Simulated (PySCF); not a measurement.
C4H10O, charge +1, doublet, at a GFN2-xTB geometry (a state made from the parent by changing its charge; the spin is typed, not shown lowest).

PySCF was given this input:
```python
from pyscf import gto, scf, dft

mol = gto.M(
    atom='''
C     2.403836    0.231286    0.021046
C     0.999326    0.786555    0.140023
O     0.051534   -0.169319   -0.172741
C    -1.177722   -0.200417    0.457964
C    -2.267205   -0.680199   -0.479034
H     2.574431   -0.499996    0.813284
H     2.548016   -0.286616   -0.926420
H     3.133160    1.031043    0.104024
H     0.801190    1.271361    1.109695
H     0.914073    1.595010   -0.619730
H    -1.417374    0.753168    0.955759
H    -1.109386   -0.953290    1.274422
H    -3.185534   -0.858962    0.071535
H    -1.975305   -1.595082   -0.993315
H    -2.444946    0.074564   -1.247316
''',
    basis='sto-3g',
    charge=1,
    spin=1,
    verbose=4,
)

mf = dft.UKS(mol)
mf.xc = 'pbe'
mf.kernel()
```

**Question.** What is the computed Mulliken (on the basis functions themselves) charges in atom order (PBE/STO-3G (PySCF))?

**Answer.** C1 -0.25, C2 -0.04, O3 0.04, C4 -0.04, C5 -0.25, H6 0.13, H7 0.14, H8 0.15, H9 0.16, H10 0.19, H11 0.16, H12 0.19, H13 0.15, H14 0.14, H15 0.13

**Question.** What number of basis functions does PBE/STO-3G give?

**Answer.** 35

**Question.** Estimate the HOMO energy that PBE/STO-3G returns for this input.

**Answer.** -12.39 eV

These values belong to the state on which the SCF converged, which isn't shown to be the lowest.
